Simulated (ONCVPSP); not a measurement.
# Plane-wave convergence, ONCV potential for promethium (Pm)

```json
{"Element": "promethium (Pm)", "Generator": "ONCVPSP 4.0.1", "Type": "optimised norm-conserving Vanderbilt (ONCV)", "Functional": "PBEsol", "Relativity": "non-relativistic", "Frozen core": "[Kr] 4d10", "Valence charge": "15", "Reference configuration": "4f5 5s2 5p6 6s2", "Partial waves": "5s+6s: rc 2.55 bohr, ncon 4, nbas 7, qcut 5.6 1/bohr, 2 projectors; 5p: rc 1.65 bohr, ncon 3, nbas 6, qcut 5.3 1/bohr, 2 projectors, debl 1.9 Ha; d scattering state at 0.14 Ha: rc 2.15 bohr, ncon 4, nbas 8, qcut 4.3 1/bohr, 3 projectors, debl 0.5 Ha; 4f: rc 1.40 bohr, ncon 3, nbas 7, qcut 13 1/bohr, 2 projectors, debl 3.5 Ha", "Local potential": "polynomial inside 1.25 bohr (lpopt 4, dvloc0 0 Ha)", "Core correction": "Teter function, fcfact 3.5, rcfact 1.75"}
```

In the d channel the program set the typed energies aside and used 0.050, 0.550, 1.050 Ha.

Problem. For each optimised wave give the share of its norm inside rc, the residual kinetic energy above qcut (Ha) and the cutoffs (Ha) for errors of 10, 1, 0.1 and 0.01 mHa per electron.

Solution.

```json
{"wave": "5s", "norm inside rc": "0.962", "residual KE": "1.0e-07", "10 mHa": "6.4", "1 mHa": "8.9", "0.1 mHa": "11.0", "0.01 mHa": "12.7"}
{"wave": "6s", "norm inside rc": "0.066", "residual KE": "1.4e-07", "10 mHa": "3.4", "1 mHa": "8.0", "0.1 mHa": "10.6", "0.01 mHa": "12.6"}
{"wave": "5p", "norm inside rc": "0.492", "residual KE": "8.5e-04", "10 mHa": "9.2", "1 mHa": "13.8", "0.1 mHa": "39.1", "0.01 mHa": "76.3"}
{"wave": "p projector 2", "norm inside rc": "0.074", "residual KE": "6.8e-04", "10 mHa": "7.8", "1 mHa": "13.2", "0.1 mHa": "24.6", "0.01 mHa": "56.1"}
{"wave": "d projector 1", "norm inside rc": "0.052", "residual KE": "6.3e-06", "10 mHa": "3.4", "1 mHa": "5.5", "0.1 mHa": "7.4", "0.01 mHa": "9.0"}
{"wave": "d projector 2", "norm inside rc": "0.197", "residual KE": "5.5e-05", "10 mHa": "5.4", "1 mHa": "7.3", "0.1 mHa": "8.8", "0.01 mHa": "11.8"}
{"wave": "d projector 3", "norm inside rc": "0.117", "residual KE": "9.2e-05", "10 mHa": "5.6", "1 mHa": "7.6", "0.1 mHa": "9.1", "0.01 mHa": "16.7"}
{"wave": "4f", "norm inside rc": "0.823", "residual KE": "3.2e-06", "10 mHa": "58.5", "1 mHa": "66.9", "0.1 mHa": "74.0", "0.01 mHa": "80.6"}
{"wave": "f projector 2", "norm inside rc": "0.124", "residual KE": "6.0e-06", "10 mHa": "60.0", "1 mHa": "69.5", "0.1 mHa": "76.8", "0.01 mHa": "83.1"}
```

The occupied waves need 67 Ha and 74 Ha for 1 and 0.1 mHa. Note: no bound ghost flagged; GHOST(+) flagged for s at 38.1 eV, p at 191.8 eV. Tests left out (the all-electron energies of this program are off by 10 to 40 meV for near-neutral 4f atoms).

Time and hardware: the ONCVPSP run behind this took 5.6 s of wall time on one thread (processor not recorded).
